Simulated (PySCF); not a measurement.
Compound: Ga(NH2tBu)H3, C₄H₁₄GaN.
Z-matrix (Å and degrees, PBE0-D3(BJ)/def2-SVP geometry), rows numbered from 1:
```
Ga
N   1  2.1478
C   2  1.4888  1  124.18
C   3  1.5290  2  109.05  1   178.89
C   3  1.5245  2  108.14  1   -61.16
C   3  1.5244  2  108.21  1    58.89
H   2  1.0222  1  103.71  3   125.13
H   2  1.0221  1  103.86  3  -125.19
H   4  1.1021  3  111.18  2   -60.18
H   4  1.1001  3  110.73  2  -179.78
H   4  1.1020  3  111.19  2    60.57
H   5  1.1020  3  111.13  2   -60.08
H   5  1.0989  3  111.12  2    60.07
H   5  1.0994  3  110.08  2  -179.41
H   6  1.0990  3  111.15  2   -59.86
H   6  1.1018  3  111.18  2    60.26
H   6  1.0995  3  110.06  2   179.67
H   1  1.5881  2   94.62  3   177.68
H   1  1.5820  2  101.86  3    58.68
H   1  1.5823  2  101.64  3   -63.52
```

Method used: delta-SCF UKS SCAN, pcX-2 on the ionised atom, pcseg-1 elsewhere, spin-free X2C in PySCF 2.14.0. Each 1s hole has a ground state of its own, since the core basis sits on the ionised atom alone.

```json
{"ionised atom": "C3", "basis functions": "198", "E(ground) (Eh)": "-2155.53229", "E(ionised) (Eh)": "-2144.79365"}
{"ionised atom": "C4", "basis functions": "198", "E(ground) (Eh)": "-2155.52972", "E(ionised) (Eh)": "-2144.83100"}
{"ionised atom": "N2", "basis functions": "198", "E(ground) (Eh)": "-2155.54013", "E(ionised) (Eh)": "-2140.60981"}
```

Q: Turn these total energies into binding energies.

A: E(ionised) − E(ground), at 27.2114 eV a hartree:

```tsv
atom	environment	difference (Eh)	binding energy (eV)
C3	carbon bonded to 3 C and N	10.73864	292.21
C4	carbon bonded to C and 3 H	10.69872	291.13
N2	nitrogen bonded to C, Ga and 2 H	14.93032	406.27
```

Q: How much do the ground-state energies differ, and what would follow from using one of them for all holes?

A: They run from -2155.5401 Eh (core basis on N2) to -2155.5297 Eh (on C4), 0.0104 Eh or 0.28 eV apart, though the state is the same; only basis and grid differ. Pairing the ion of C4 with the ground state of N2 would put its binding energy 0.28 eV too high.

Only 1s holes are shown. Topologically equivalent atoms share the value of their first member; where this conformer doesn't relate them by symmetry, their own values could differ. Geometry: PBE0-D3(BJ)/def2-SVP; no solvent, vibrations or thermal averaging.

On one thread of an Intel Xeon at 2.50 GHz, no GPU, shared host, this took 1.9 min and 0.86 GiB of memory at its peak.
